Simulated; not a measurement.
The gradient vanishes at this geometry of GaF2(OH) (point group Cs).

```xyz
5

Ga     0.2103     0.3641     0.1373
F      1.9418     0.4418     0.1832
F     -0.5885     1.9023     0.1830
O     -0.6690    -1.1595     0.1716
H     -0.8947    -1.5488    -0.6752
```
Charge 0, spin multiplicity 1.

Problem. Minimum or saddle, according to PBE0-D3(BJ)/def2-TZVP, restricted?

Solution. First-order saddle, 349i cm⁻¹. Harmonic wavenumbers (cm⁻¹): 349i, 187, 194, 199, 662, 728, 738, 803, 3917. The lowest imaginary mode moves mainly H5. Stepping along it and relaxing lowers the energy by 3.56 kcal/mol: the bonds are kept, in a shape that is trigonal planar (that point against this one: another conformation, F–Ga–O–H torsions 0/180° against 92/93°), and the point group is then Cs (minimum). The finite-difference Hessian keeps the D3 coordination weights fixed.
